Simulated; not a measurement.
Reactions of AlClFH3Si, SMILES `F[SiH2][AlH][Cl]`.

Computed with an electronic-structure code on PBE0-D4/def2-TZVP structures; ΔE is electronic, products minus reactants. CCSD(T)/CBS is the MP2 limit (def2-TZVPP, def2-QZVPP) plus CCSD(T) − MP2 in def2-TZVPP, frozen cores. This one scheme is used for every species. DFT in def2-TZVPP. For Ge outer-core shells are correlated without core-valence functions, which leaves a few kJ/mol of doubt a bond. Scalar relativity is left out up to krypton. One conformer a species, not always the lowest. Close contacts that the SMILES don't draw, and that count in the energies: H···Al 2.01 Å in `[AlH2][S][AlH][SiH3]`; Cl···Al 2.51 Å in `F[SiH]([AlH2])[AlH][Cl]`.

```json
{"reaction": "`F[SiH2][AlH][Cl]` + `CN(C)[SiH3]` → `CN([SiH3])[SiH2]F` + `[CH3][AlH][Cl]`", "PBE-D4 (kJ/mol)": "-145", "CCSD/CBS(def2) (kJ/mol)": "-168"}
{"reaction": "`F[SiH2][AlH][Cl]` → `[F][Al]([SiH3])[Cl]`", "PBE-D4 (kJ/mol)": "-81", "CCSD/CBS(def2) (kJ/mol)": "-79"}
{"reaction": "`F[SiH2][AlH][Cl]` + acetic acid → `CC(=O)O[SiH2]F` + `[AlH2][Cl]`", "PBE-D4 (kJ/mol)": "-81", "CCSD/CBS(def2) (kJ/mol)": "-110"}
{"reaction": "`F[SiH2][AlH][Cl]` + `OBS` → `SB[O][AlH][Cl]` + `F[SiH3]`", "PBE-D4 (kJ/mol)": "-129", "CCSD/CBS(def2) (kJ/mol)": "-160"}
{"reaction": "`F[SiH2][AlH][Cl]` + H₂ → `[SiH3][AlH][Cl]` + H–F", "PBE-D4 (kJ/mol)": "85", "CCSD/CBS(def2) (kJ/mol)": "90"}
{"reaction": "`F[SiH2][AlH][Cl]` → `[AlH2][Cl]` + `F[SiH]`", "PBE-D4 (kJ/mol)": "202", "CCSD/CBS(def2) (kJ/mol)": "191"}
{"reaction": "`F[SiH2][AlH][Cl]` + GeH₄ → `F[SiH2][AlH][GeH3]` + HCl", "PBE-D4 (kJ/mol)": "125", "CCSD/CBS(def2) (kJ/mol)": "139"}
{"reaction": "`F[SiH2][AlH][Cl]` + CH₄ → `[CH3][AlH][SiH2]F` + HCl", "PBE-D4 (kJ/mol)": "167", "CCSD/CBS(def2) (kJ/mol)": "175"}
{"reaction": "`F[SiH2][AlH][Cl]` + `[CH3][Zn][PH2]` → `P[SiH2][AlH][Cl]` + `[CH3][Zn][F]`", "PBE-D4 (kJ/mol)": "39", "CCSD/CBS(def2) (kJ/mol)": "53"}
{"reaction": "`F[SiH2][AlH][Cl]` + `[AlH2][S][AlH][SiH3]` → `F[SiH]([AlH2])[AlH][Cl]` + `[SiH3][AlH][SH]`", "PBE-D4 (kJ/mol)": "89", "CCSD/CBS(def2) (kJ/mol)": "110"}
```

(1) Give the CCSD(T)/CBS values in the same order. (An estimate is asked.)

Largest T1 diagnostic: 0.016, for `[CH3][Zn][F]`.

Answers

(1) Computed: -169, -80, -109, -157, 90, 193, 137, 174, 50, 109 kJ/mol.

Wall times of runs on species here (2 to 13 atoms): PBE-D4/def2-TZVPP single point (26 runs), 0.1 to 6 s each; PBE0-D4/def2-TZVPP single point (26 runs), 0.05 to 8.5 s each; CCSD(T)/def2-QZVPP single point (8 runs), 0.15 to 33 s each; PBE0-D4/def2-TZVP relaxation (26 runs), 0.15 s to 2.3 min each; CCSD(T)/def2-TZVPP single point (24 runs), 0.1 s to 10 min each; PBE0-D4/def2-TZVP vibrational analysis (24 runs), 0.15 s to 4.9 min each. They ran on 2 to 4 threads of various AMD EPYC, Arm Neoverse and Intel Xeon processors (where recorded). Some hosts were shared, and the program was a development build.
